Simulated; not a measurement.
`[NH2][AlH][CH2][SiH3]` + `[SiH3]/C=C/Br` → `[NH2][Al]([SiH3])[CH2][SiH3]` + `C=CBr`  (formal exchange of groups at the Al–H bond)

Program: an electronic-structure code. Geometries: PBE0-D4/def2-TZVP. ΔE: electronic, gas phase. CBS: MP2 limit from def2 TZ/QZ plus the TZ coupled-cluster correction, frozen cores. DFT in def2-TZVPP. B3LYP here is the variant with VWN-RPA as its local correlation; programs differ in this. For Br outer-core shells are correlated without core-valence functions, which leaves a few kJ/mol of doubt a bond. Scalar relativity is left out up to krypton. One conformer a species, not always the lowest.

```
             level  ΔE (kJ/mol)  difference from CCSD(T)/CBS
            PBE-D4        -14.7                        -11.0
         r2SCAN-D4         -6.1                         -2.4
           PBE0-D4        -12.6                         -8.9
          B3LYP-D4         -3.7                          0.0
           ωB97X-V         -4.3                         -0.6
           ωB97M-V          1.4                          5.1
            B2PLYP         -0.8                          2.9
               PBE        -15.0                        -11.3
            r2SCAN         -5.9                         -2.2
              PBE0        -12.5                         -8.8
             B3LYP         -4.4                         -0.7
     HF/def2-TZVPP          3.2                          6.9
    MP2/def2-TZVPP          4.6                          8.3
SCS-MP2/def2-TZVPP          4.5                          8.2
   CCSD/def2-TZVPP         -4.6                         -0.9
CCSD(T)/def2-TZVPP         -4.9                         -1.2
     HF/def2-QZVPP          4.2                          7.9
    MP2/def2-QZVPP          5.7                          9.4
SCS-MP2/def2-QZVPP          5.5                          9.2
      HF/CBS(def2)          4.3                          8.0
     MP2/CBS(def2)          5.9                          9.6
    CCSD/CBS(def2)         -3.4                          0.3
       CCSD(T)/CBS         -3.7                            0
```

Largest T1 diagnostic among the species: 0.012.

CCSD(T)/CBS has its own doubt, a few kJ/mol and more with outer-core shells, so smaller differences from it don't rank the levels.

Wall-clock times of runs on species here (6 to 15 atoms): PBE-D4/def2-TZVPP single point (4 runs), 0.9 to 3.4 s each on 2 to 4 threads, plus one NVIDIA H100 GPU for one of the runs; r2SCAN-D4/def2-TZVPP single point (4 runs), 1.9 to 7 s each on 2 to 4 threads, plus one NVIDIA H100 GPU for one of the runs; MP2/def2-QZVPP single point (4 runs), 3.8 to 30 s each on 2 to 4 threads, plus one NVIDIA H100 GPU for one of the runs; PBE0-D4/def2-TZVP vibrational analysis (2 runs), 29 s to 2.4 min each on 4 threads. They ran on various AMD EPYC and Arm Neoverse processors. The hosts and some GPUs were shared with other jobs. The program was a development build.
